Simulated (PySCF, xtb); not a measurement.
B(H)(Cl)2(MeCN) (C₂H₄BCl₂N), SMILES CC#N.ClBCl (of its parts, which are bonded in the computed structure), neutral, multiplicity 1.

xtb 6.7.1 with GFN2-xTB at its own geometry gives an orbital gap of 2.78 eV and a dipole moment of 9.08 D.

The structure is a stationary point at B3LYP-D3(BJ)/def2-SVP. The structure was generated by enumeration; whether it is a known compound was not checked.

**Question.** What does M06-2X/def2-TZVP run with PySCF give? (An estimate is asked for; the answer gives what the named calculation found.)

**Answer.** gap 8.55 eV (levels -8.86 and -0.32 eV), dipole 9.46 D.
